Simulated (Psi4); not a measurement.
HClSSi (SMILES S[Si]Cl), singlet, geometry from GFN2-xTB.

Here is a job for Psi4.
```
memory 2 GB

molecule {
0 1
  Si    0.07288990   -0.05166997    0.94297054
  Cl    1.18720283   -1.08135705   -0.42278007
  S    -1.20173488    1.09506596   -0.41025631
  H    -1.97514863    1.58539415    0.54977440
}

set basis aug-cc-pvdz
set freeze_core true

energy('mp2')
print_variables()
```

### Question
What does this run give for the MP2 correlation energy, total energy, number of basis functions?

### Answer

```json
{
 "MP2 correlation energy": "-0.3710 Eh",
 "total_energy": "-1146.9781 Eh",
 "number_of_basis_functions": "90"
}
```
